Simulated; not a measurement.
Born–Oppenheimer molecular dynamics of C3H7BOS (13 atoms, charge 0, multiplicity 1). It starts from a relaxed structure.

These are results of RKS B3LYP/def2-SVP, not measurements.

```json
{
  "ensemble": "NVE (velocity Verlet)",
  "time step": "0.5 fs",
  "steps asked": "150",
  "starting velocities drawn for": "1000 K",
  "seed": "813995"
}
```

First frame:

```xyz
13
Properties=species:S:1:pos:R:3
C -0.634 -2.501 -0.289
C -0.065 -1.321 -0.040
O -0.705 -0.144 -0.301
B -0.203 1.111 -0.075
C 1.224 1.393 0.535
S -1.273 2.514 -0.520
H -1.639 -2.566 -0.713
H -0.092 -3.422 -0.068
H 0.941 -1.232 0.385
H 2.017 0.957 -0.099
H 1.437 2.466 0.644
H 1.327 0.928 1.532
H -2.316 1.782 -0.975
```

Question: What does the run give?

Answer: The run went to its last step.

```json
{"steps done": "150", "time covered": "75 fs", "mean temperature over the second half": "497 K", "spread of the potential energy over the second half": "11.9 meV per atom", "mean potential energy of the second half above the start": "55.3 meV per atom"}
```

The conserved energy stayed within 0.7 meV per atom of its start (net change 0.091 meV per atom), so the integration is sound. Over the second half the temperature averaged 0.50 of the 1000 K drawn at the start: a run that starts near a minimum puts about half its kinetic energy into the potential. A run of 0.075 ps of so small a system gives no equilibrium averages.

Question: What happens to the structure?

Answer: The same pairs are bonded in the first frame and the last. Pairs count as bonded within 1.25 times the sum of covalent radii (0.12 Å more for H–H). The details hang on the random start.

Question: How do temperature and energy run in time?

Answer: 
```csv
time (fs),T (K),potential energy less start (eV),conserved less start (meV/atom)
0.0,1000,0.000,0.00
6.0,507,0.704,0.21
12.0,509,0.702,0.28
18.0,512,0.697,0.26
24.0,360,0.916,0.48
30.0,235,1.096,0.65
36.0,540,0.659,0.41
42.0,570,0.612,0.04
48.0,532,0.668,0.20
54.0,614,0.552,0.22
60.0,616,0.547,0.02
66.0,325,0.965,0.43
72.0,413,0.841,0.54
```

The run took 11 min on 2 threads of Arm Neoverse N1, with other jobs on the host, peak memory 0.26 GiB.
